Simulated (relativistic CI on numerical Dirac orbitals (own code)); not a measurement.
## One change at a time: At17+

Base calculation: Dirac-Coulomb-Breit CI, orbitals from a KLI potential per configuration, model QED, unscaled Slater integrals.

Configurations in the expansion (outside the closed core [Kr] 4d10): 4f¹⁴5s²5p⁶, 4f¹⁴5s²5p⁵5d, 4f¹⁴5s5p⁶5d, 4f¹⁴5s²5p⁵5f, 4f¹⁴5s²5p⁵5g, 4f¹⁴5s5p⁶5f, 4f¹⁴5s²5p⁵6s, 4f¹³5s²5p⁶5d, 4f¹⁴5s²5p⁵6p, 4f¹⁴5s5p⁶5g, 4f¹⁴5s²5p⁵6d, 4f¹⁴5s5p⁶6s, 4f¹⁴5s²5p⁵7s, 4f¹³5s²5p⁶6s, 4f¹⁴5s5p⁶6p, 4f¹⁴5s²5p⁵6f, 4f¹⁴5s²5p⁵7p, 4f¹⁴5p⁶5d², 4f¹⁴5p⁵5d³, 4f¹⁴5p⁵5d²5f, 4f¹⁴5p⁵5d²5g, 4f¹⁴5p⁵5d²6s, 4f¹⁴5p⁶5f², 4f¹⁴5p⁵5d5f², 4f¹⁴5p⁵5f³, 4f¹⁴5p⁵5f²5g, 4f¹⁴5p⁵5f²6s. Double excitations out of closed p, d and f shells are left out; levels of such configurations are missing from the list, as are those of other unlisted configurations, and high levels can miss mixing partners. These lack a partner that the ground configuration has and come out too high: 4f¹³5s²5p⁶5d, 4f¹⁴5s²5p⁵6p, 4f¹⁴5s²5p⁵6d, 4f¹⁴5s²5p⁵7s, 4f¹³5s²5p⁶6s.

The lowest level and the first level of each name with at least 55 % of one term (blank where a level has no safe partner in the second run):

| Level | Base (cm⁻¹) | Shift (cm⁻¹) |
| --- | --- | --- |
| 4f¹⁴5s²5p⁶ ¹S0 | 0 | 0 |
| 4f¹⁴5s²5p⁵5d ³P°0 | 597336 | -21762 |
| 4f¹⁴5s²5p⁵5d ³P°1 | 613404 | -37830 |
| 4f¹⁴5s²5p⁵5d ³F°3 | 628149 | -38474 |
| 4f¹⁴5s²5p⁵5d ³F°4 | 660367 | -70693 |
| 4f¹⁴5s²5p⁵5d ³D°3 | 693627 | -70457 |
| 4f¹⁴5s²5p⁵5d ³F°2 | 908600 |  |
| 4f¹⁴5s²5p⁵5d ¹P°1 | 999104 | -225687 |
| 4f¹⁴5s²5p⁵6s ³P°2 | 1286662 | +114977 |
| 4f¹⁴5s²5p⁵6s ¹P°1 | 1295004 |  |
| 4f¹⁴5s5p⁶5d ³D1 | 1336423 | -342787 |
| 4f¹⁴5s5p⁶5d ³D2 | 1353873 | -360237 |
| 4f¹⁴5s5p⁶5d ³D3 | 1390648 | -397012 |
| 4f¹⁴5s²5p⁵5f ³G5 | 1439511 | -70668 |
| 4f¹⁴5s²5p⁵5f ³G4 | 1439840 | -70997 |
| 4f¹⁴5s5p⁶5d ¹D2 | 1444341 | -395495 |
| 4f¹⁴5s²5p⁵5f ³F4 | 1463530 |  |
| 4f¹⁴5s²5p⁵6p ¹P1 | 1568346 |  |
| 4f¹⁴5s²5p⁵6p ³D3 | 1569400 | -11631 |
| 4f¹³5s²5p⁶5d ³P°2 | 1576482 | +208109 |
| 4f¹⁴5s²5p⁵6s ³P°0 | 1577423 | -175784 |
| 4f¹⁴5s²5p⁵6p ³P2 | 1581326 |  |

At this charge energies of transitions that change n are usually good to better than 1 %, and those within a shell (Δn = 0) to a few per cent.

One thing was changed in a second run, which moved the levels as shown. Which?
A. QED terms removed
B. non-relativistic limit
C. valence Slater integrals scaled by 0.9
D. Breit term removed
E. configuration mixing switched off

B. Non-relativistic limit. Without relativity the fine structure collapses and s electrons lose their extra binding.

LS names give the leading component of a level, which can be under half, so a name can repeat, a term be missing and a line seem to break the LS rules.

Of two timed runs behind this, the shorter took 4.3 s of wall time and the longer 5.4 s, on one thread of Intel Xeon Platinum 8488C (Sapphire Rapids). The hosts were shared with other jobs, which can slow a run.
